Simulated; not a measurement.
The numbers below are computed, except where a source is named.
Task: Coulomb parameter of the 4d shell of the molybdenum ion Mo3+ in the model configuration [Kr] 4d2 5s1, as a second difference U = [E(n + 1) + E(n - 1) - 2 E(n)] / (1)^2 with all orbitals relaxed. "Bare": the charge of the atom changes with n. "Screened": the 5s shell takes up the change at fixed total charge, which measures U(4d,4d) + U(5s,5s) - 2 U(4d,5s). Level of theory: scalar-relativistic Kohn-Sham, PBE, spin-unpolarised, spherical densities, finite nucleus; Fermi nuclear charge, rms radius 4.4091 fm (a radial shooting solver on a logarithmic mesh with Libxc functionals). Estimate both.

Result: U(bare) = 13.127 eV, U(screened by 5s) = 1.643 eV, against the Slater integral F0(4d,4d) = 15.790 eV with frozen orbitals.

Timing: 5 timed runs behind this took 0.13 to 0.16 s of wall time each (median 0.15 s), on one thread (processor not recorded).
